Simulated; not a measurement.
All-electron atom: Er2+ in [Xe] 4f12 (the NIST ground configuration). Calculated with a radial shooting solver on a logarithmic mesh with Libxc functionals: scalar-relativistic Kohn-Sham, LDA (Slater exchange, Perdew-Zunger correlation), spin-polarised, spherical densities, point nucleus; open shells are filled with parallel spins first (spin-orbit coupling, left out, can overturn this in heavy ions).

Unscreened Slater integrals over Kohn-Sham orbitals (cm^-1). They are taken over the spin-up orbitals. Empty in this configuration: 6s.

F0(4f,4f): 255700
F2(4f,4f): 118060
F4(4f,4f): 73429
F6(4f,4f): 52651
F0(4f,5p): 160040
F2(4f,5p): 54262
G2(4f,5p): 29476
G4(4f,5p): 22304
F0(4f,5s): 182400
G3(4f,5s): 34674
F0(4f,6s): 78960
G3(4f,6s): 3396.6
F0(5p,5p): 133490
F2(5p,5p): 71515
F0(5p,5s): 144000
G1(5p,5s): 95291
F0(5p,6s): 74697
G1(5p,6s): 6799.8
F0(5s,5s): 158120
F0(5s,6s): 76184
G0(5s,6s): 3599.8
F0(6s,6s): 60735

Derived for the open shells (J is the average intra-shell exchange parameter used in DFT+U). 4f: F4/F2 = 0.622, F6/F2 = 0.446, J = (286 F2 + 195 F4 + 250 F6)/6435 = 9518 cm^-1.

Timing: the calculation behind this took 0.35 s of wall time on one thread (processor not recorded).
